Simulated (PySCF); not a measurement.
An unknown gives this computed stick spectrum. Method: TDDFT PBE0/def2-SVPD, vertical, gas phase, core orbitals frozen in the response (PySCF). Geometries: GFN2-xTB, one conformer each.

| state | E (eV) | f | main configurations (H = HOMO, L = LUMO) |
| --- | --- | --- | --- |
| S1 | 4.84 | 0.0001 | H-1→L (98%) |
| S2 | 4.91 | 0.299 | H→L (88%) |
| S3 | 5.53 | 0.0008 | H→L+1 (81%), H→L+2 (9%) |
| S4 | 6.00 | 0.0023 | H→L+2 (44%), H→L+3 (24%), H-2→L (17%) |
| S5 | 6.08 | 0.0000 | H-2→L (81%), H→L+2 (12%) |
| S6 | 6.35 | 0.0033 | H→L+3 (63%), H→L+2 (28%) |

Triplets computed (Tamm–Dancoff): 3.04, 4.49 eV.

Task: Which structure fits? All have the formula C6H5Cl.
A. `Clc1ccccc1`
B. `C=C=C=C/C=C\Cl`
C. `CC#CC1=C(Cl)C1`

Result: C. Its S1 lies at 4.84 eV; the nearest of the others has S1 at 5.34 eV. S1 is HOMO-1→LUMO (98%). Löwdin shares by element: HOMO carbon 54% or more, chlorine 13% (atoms not listed hold the other 34%); LUMO carbon 77% or more (atoms not listed hold the other 23%). At the same level the other candidates give, for their lowest levels:
- `Clc1ccccc1`: 5.34 eV (f 0.004); 5.97 eV (f 0.095); 6.46 eV (f 0.000); 6.83 eV (f 0.318); 6.93 eV (f 0.586); T1 4.05 eV; HOMO -7.23, LUMO -0.60 eV
- `C=C=C=C/C=C\Cl`: 3.84 eV (f 0.000); 4.27 eV (f 0.896); 5.51 eV (f 0.053); 5.59 eV (f 0.000); 5.84 eV (f 0.000); T1 2.04 eV; HOMO -6.51, LUMO -2.25 eV

Timing: 3 timed runs behind this (TDDFT PBE0/def2-SVPD; inputs of 12 atoms) took 16 to 26 s of wall time each, on one thread of various Arm Neoverse and Intel Xeon processors. The hosts were shared with other jobs, which can slow a run.
